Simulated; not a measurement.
# Which is lower?

The two ends of one reaction step of C3H9Cl4FSiSn, singlet (PBE0-D4/def2-TZVP).

A:

Si1  (-0.021, -0.397, -0.812)
F2  (0.370, 0.801, 0.220)
C3  (0.881, -1.915, -0.238)
C4  (0.547, 0.166, -2.489)
C5  (-1.865, -0.601, -0.725)
Sn6  (0.333, 1.920, 2.926)
Cl7  (-1.870, 1.691, 2.338)
Cl8  (0.317, 2.814, 5.046)
Cl9  (1.468, 3.418, 1.625)
Cl10  (1.393, -0.102, 3.122)
H11  (0.560, -2.207, 0.765)
H12  (0.688, -2.755, -0.912)
H13  (1.960, -1.745, -0.211)
H14  (0.321, -0.588, -3.248)
H15  (1.626, 0.341, -2.500)
H16  (0.051, 1.095, -2.780)
H17  (-2.182, -0.888, 0.280)
H18  (-2.376, 0.329, -0.987)
H19  (-2.198, -1.377, -1.420)
(Å)

B:

Si1  (-0.727, -0.457, -0.584)
F2  (1.974, 1.468, 0.592)
C3  (0.623, -1.619, -0.050)
C4  (-0.178, 0.694, -1.934)
C5  (-2.285, -1.373, -1.034)
Sn6  (1.749, 1.877, 2.432)
Cl7  (-1.228, 0.732, 1.071)
Cl8  (0.248, 3.563, 2.729)
Cl9  (3.814, 2.642, 3.059)
Cl10  (1.309, -0.032, 3.599)
H11  (0.325, -2.193, 0.830)
H12  (0.847, -2.324, -0.856)
H13  (1.536, -1.069, 0.185)
H14  (0.088, 0.126, -2.831)
H15  (0.697, 1.263, -1.614)
H16  (-0.972, 1.396, -2.199)
H17  (-2.620, -2.006, -0.210)
H18  (-3.091, -0.678, -1.280)
H19  (-2.109, -2.011, -1.905)
(Å)

Basis: def2-TZVPP; cores frozen in the correlated methods. Filled d shells of the heavier atoms are correlated. Core potentials replace the inner electrons of the atoms past krypton. The def2 sets are not built for correlating such inner shells, so the correlated values are less sure here. B3LYP uses VWN-RPA correlation.

Question: Which structure is lower at CCSD(T), and by how much? (To be estimated.)

Answer: Computed: A, by 74.3 kJ/mol (electronic energy, against the other). By their contacts, A is a complex of SnCl₄ ([Cl][Sn]([Cl])([Cl])[Cl]) + C₃H₉FSi (C[Si](C)(C)F) and B is a complex of SnCl₃F ([F][Sn]([Cl])([Cl])[Cl]) + C₃H₉ClSi (C[Si](C)(C)Cl).

All methods give the same order:

```
      method  E(B) − E(A) (kJ/mol)
       SPW92                  67.5
      PBE-D4                  62.6
     BLYP-D4                  67.6
   r2SCAN-D4                  70.0
      B97M-V                  69.3
     PBE0-D4                  69.5
    B3LYP-D4                  73.5
  r2SCAN0-D4                  74.9
    BHLYP-D4                  80.3
CAM-B3LYP-D4                  75.7
     wB97X-V                  69.0
     wB97M-V                  71.0
      B2PLYP                  75.2
    PBE-QIDH                  73.3
  RPA on PBE                  73.9
          HF                  89.5
         MP2                  72.8
        CCSD                  77.8
     CCSD(T)                  74.3
```

T1 diagnostic: at most 0.012.

Labels in which every atom is bracketed show which atoms are joined, not bond orders.

For scale, one of the runs: CCSD(T)/def2-TZVPP, 510 basis functions, launched by `dft run in.yaml --threads 11 --pin off --events-out ev --progress --plain --max-ram 120832MiB --backend cuda --devices 0, --max-vram 75GiB`. Hardware: 11 CPU threads of an AMD EPYC 7R13 and one NVIDIA H100, shared host. Wall time 52 s; peak host memory 1.4 GiB.
